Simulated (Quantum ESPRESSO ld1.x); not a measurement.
All-electron atom: the nobelium ion No4+ in [Rn] 5f11 6f1 (not the ground configuration). Calculated with ld1.x of Quantum ESPRESSO 7.5: Dirac Kohn-Sham, BLYP, spin-unpolarised, spherical densities, point nucleus; open shells fill j = l - 1/2 first.

Spin-orbit splittings of the eigenvalues, e(l+1/2) - e(l-1/2), with zeta = 2 splitting/(2l+1) and mean radii in bohr:

shell  occ.  splitting (eV)  zeta (eV)  <r> j=l-1/2  <r> j=l+1/2
2p        6            6501       4334      0.03802      0.04974
3p        6            1538       1026       0.1168       0.1377
3d       10           290.0      116.0       0.1180       0.1240
4p        6           421.4      280.9       0.2665       0.3060
4d       10           73.69      29.48       0.2991       0.3103
4f       14           20.72      5.920       0.2921       0.2974
5p        6           111.5      74.36       0.5601       0.6420
5d       10           16.47      6.589       0.6963       0.7233
5f       11           2.704     0.7726       0.9404       0.9638
6p        6           20.03      13.35        1.272        1.493
6f        1          0.1489    0.04255        3.515        3.554

Time and hardware: the calculation behind this needed 0.87 s of wall time on one thread (processor not recorded).
